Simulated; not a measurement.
Input file:

```yaml
crystal:
  periodic: [false, false, false]
  atoms:
    - { symbol: O, position_ang: [1.179471, 1.639716, -0.93858] }
    - { symbol: B, position_ang: [0.849579, 0.979834, 0.165562] }
    - { symbol: O, position_ang: [-0.083164, -0.121882, 0.122745] }
    - { symbol: Si, position_ang: [-1.058323, -1.353734, 0.34771] }
    - { symbol: H, position_ang: [0.793583, 1.387938, -1.800999] }
    - { symbol: H, position_ang: [1.293547, 1.249162, 1.249663] }
    - { symbol: H, position_ang: [-2.490341, -1.063138, 0.600281] }
    - { symbol: H, position_ang: [-0.484352, -2.717906, 0.253628] }
total_charge: 1
basis:
  gaussian: { orbitals: def2-SVP }
hamiltonian:
  xc: blyp
neb:
  order_check: false
  images: 5
  f_tol: 0.05
  max_iterations: 60
  final_atoms:
    - { symbol: O, position_ang: [0.82256606, 1.73553455, -1.86397301] }
    - { symbol: B, position_ang: [0.45929169, 0.91801465, -0.94989586] }
    - { symbol: O, position_ang: [0.0197128, 0.08584518, -0.1268987] }
    - { symbol: Si, position_ang: [-0.62727496, -1.11936788, 1.05267646] }
    - { symbol: H, position_ang: [1.55232625, 2.38632005, -1.9114983] }
    - { symbol: H, position_ang: [0.23167268, -0.89452476, 2.24288066] }
    - { symbol: H, position_ang: [-0.41474776, -2.41092507, 0.35219097] }
    - { symbol: H, position_ang: [-2.04354675, -0.70090672, 1.20452778] }
  initial_path:
    images:
      - { positions_ang: [[1.179471, 1.639716, -0.93858], [0.849579, 0.979834, 0.165562], [-0.083164, -0.121882, 0.122745], [-1.058323, -1.353734, 0.34771], [0.793583, 1.387938, -1.800999], [1.293547, 1.249162, 1.249663], [-2.490341, -1.063138, 0.600281], [-0.484352, -2.717906, 0.253628]] }
      - { positions_ang: [[1.16882445, 1.66188825, -0.95996307], [0.85824056, 1.02253595, 0.14615247], [-0.05760994, -0.08333556, 0.13775652], [-1.01801043, -1.30808765, 0.37301479], [0.79592818, 1.41725975, -1.82319968], [1.11385013, 0.94973018, 1.2063727], [-2.44237677, -1.01072851, 0.59005687], [-0.41884619, -2.64927241, 0.3298194]] }
      - { positions_ang: [[1.15817791, 1.68406049, -0.98134613], [0.86690212, 1.0652379, 0.12674293], [-0.03205589, -0.04478912, 0.15276805], [-0.97769785, -1.2624413, 0.39831958], [0.79827337, 1.4465815, -1.84540035], [0.93415326, 0.65029836, 1.16308239], [-2.39441254, -0.95831901, 0.57983273], [-0.35334038, -2.58063882, 0.40601079]] }
      - { positions_ang: [[1.14753136, 1.70623274, -1.0027292], [0.87556368, 1.10793985, 0.1073334], [-0.00650183, -0.00624268, 0.16777957], [-0.93738528, -1.21679496, 0.42362438], [0.80061855, 1.47590326, -1.86760103], [0.75445639, 0.35086654, 1.11979209], [-2.3464483, -0.90590952, 0.5696086], [-0.28783456, -2.51200523, 0.48220219]] }
      - { positions_ang: [[1.0392096, 1.71600001, -1.28981047], [0.73680635, 1.04463145, -0.24507635], [0.00223638, 0.02445328, 0.06955348], [-0.83401518, -1.18431926, 0.63330841], [1.05118778, 1.77937552, -1.88223345], [0.58019515, -0.06426389, 1.49415495], [-1.70254812, -1.40758137, 0.49713606], [-0.87307196, -1.90830572, 0.72297739]] }
      - { positions_ang: [[0.93088783, 1.72576728, -1.57689174], [0.59804902, 0.98132305, -0.59748611], [0.01097459, 0.05514923, -0.02867261], [-0.73064507, -1.15184357, 0.84299244], [1.30175701, 2.08284778, -1.89686588], [0.40593392, -0.47939433, 1.8685178], [-1.05864794, -1.90925322, 0.42466351], [-1.45830935, -1.30460622, 0.96375258]] }
      - { positions_ang: [[0.82256606, 1.73553455, -1.86397301], [0.45929169, 0.91801465, -0.94989586], [0.0197128, 0.08584518, -0.1268987], [-0.62727496, -1.11936788, 1.05267646], [1.55232625, 2.38632005, -1.9114983], [0.23167268, -0.89452476, 2.24288066], [-0.41474776, -2.41092507, 0.35219097], [-2.04354675, -0.70090672, 1.20452778]] }
```

Command:

```bash
$ dft run input.yaml --threads 1 --pin off --max-ram 2048MiB --backend cpu --events-out ev --progress --plain --runs-dir out
```

Hardware: 1 thread of Intel(R) Xeon(R) Processor @ 2.50GHz (Skylake/Cascade Lake), with other jobs on the host.

Problem. Roughly how long does this run take, and how much memory?

Solution. 17 min, with a peak of 0.15 GiB, for 60 band iterations.
